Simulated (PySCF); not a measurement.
Spin states and ions at one geometry of Bi(CN)3

PySCF 2.14.0, RKS r2SCAN, Bi def2-SVP with ECP60, C def2-SVP, N def2-SVP; non-relativistic Hamiltonian with scalar-relativistic core potentials where named; density fitting; no spin-orbit coupling; singlets restricted, open shells unrestricted. The geometry is relaxed for charge 0, singlet, vacuum:

```xyz
7

Bi    0.0000    0.0000    1.2015
C     1.8616    0.0000   -0.0324
N     2.9005    0.0000   -0.5619
C    -0.9308    1.6122   -0.0324
N    -1.4502    2.5119   -0.5619
C    -0.9308   -1.6122   -0.0324
N    -1.4503   -2.5119   -0.5619
```

Energies count from the relaxed state; an electron taken off or put on is at rest in vacuum. Charges and spins are Mulliken's.

```tsv
state	energy (eV)	spin squared	charge on Bi1 (e)	spin on Bi1 (e)	dipole about the centre of mass (D)
charge 0, singlet, vacuum	0.00	0.00	1.07	0.00	6.42
charge 0, triplet, vacuum	4.98	2.01	0.79	1.00	5.16
charge +1, doublet, vacuum	11.39	0.76	1.34	0.15	3.56
```

Task: What does the state charge -1, doublet, vacuum give?

Result: energy (eV) -1.12, spin squared 0.76, charge on Bi1 (e) 0.42, spin on Bi1 (e) 0.73, dipole about the centre of mass (D) 7.17.

With an electron taken off (doublet) the charges change, summed by element, by Bi +0.27 e, C +0.26 e, N +0.46 e. The vertical ionisation energy is 11.39 eV, against −ε(HOMO) = 8.88 eV of the relaxed state. The level lies 2.5 eV too high, as is usual for semilocal functionals and global hybrids, which keep a self-interaction error.

With an electron put on (doublet) the charges change, summed by element, by Bi -0.64 e, C +0.03 e, N -0.39 e. The vertical electron affinity is 1.12 eV, against −ε(LUMO) = 3.42 eV of the relaxed state. The basis has no diffuse functions, which an added electron needs. The added electron's level lies above zero.

Open shells may have lower solutions than those found. Hard to converge, so the more doubtful: charge 0, triplet, vacuum.

No frequency check is given that shows the relaxed geometry to be a minimum.

Time and hardware: 5 timed runs behind this (inputs of 7 atoms) took 8.7 s to 2.3 min of wall time each (median 41 s), on 2 threads of Arm Neoverse V1. The hosts were shared, so the times are rough.
